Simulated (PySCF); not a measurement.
Bonds (- single, = double, # triple, : aromatic): O1=C2, C2-Si3, Si3-Si4, Si4-O5, O5-Si6, C2-C7, C7-F8, C7-F9, C7-F10. Si3 carries H11, H12; Si4 carries H13, H14; Si6 carries H15, H16, H17.

Computed data (PySCF 2.14.0 with density-fitted response routines): σ from GIAO-KT3/pcSseg-1, structure optimised with PBE0-D3(BJ)/def2-SVP. In vacuum, equivalent nuclei averaged, one conformer, relativity neglected.

Chemical shifts δ = σref − σ; ¹³C (σ = 182.31 ppm), ¹H (σ = 31.32 ppm), ²⁹Si (σ = 365.51 ppm) against TMS; H2O for ¹⁷O (σ = 329.03 ppm); ¹⁹F (σ = 149.45 ppm) against CFCl3, all at this level.

| atoms | nucleus | count | δ (ppm) |
| --- | --- | --- | --- |
| H13/H14 | ¹H | 2 | 5.42 |
| Si6 | ²⁹Si | 1 | -36.3 |
| O5 | ¹⁷O | 1 | 3.4 |
| H15/H16/H17 | ¹H | 3 | 4.92 |
| C7 | ¹³C | 1 | 117.0 |
| F8/F9/F10 | ¹⁹F | 3 | -114.3 |
| Si4 | ²⁹Si | 1 | -22.7 |
| Si3 | ²⁹Si | 1 | -81.2 |
| C2 | ¹³C | 1 | ? |
| H11/H12 | ¹H | 2 | ? |
| O1 | ¹⁷O | 1 | ? |

Task: Estimate the values marked ?.

Result: 
- C2: 206.1 ppm, carbonyl carbon
- H11/H12: 4.27 ppm, hydrogen on a silicon bonded to C, Si
- O1: 749.5 ppm, carbonyl oxygen

Shifts are as computed, not scaled to solution data. Of 1211 compounds with measured shifts, 218 miss one by over three times the rms of a fit or turn the order of signals round; such compounds aren't used in these exercises. Unscaled 19F shifts against computed CFCl3 carry errors that often reach 10 to 50 ppm. Unscaled 17O shifts of doubly bonded oxygen tend to come out too high, by tens of ppm or more. Experimental scales use liquid or dissolved standards, which lie at an offset from isolated H2O (liquid H2O: subtract about 36 ppm).

Run time: the KT3/pcSseg-1 NMR shielding run behind this (17 atoms in its input) needed 2.7 min of wall time on one thread of Intel Xeon at 2.5 GHz, with a peak memory of 0.91 GiB. The host was shared, so the time is rough.
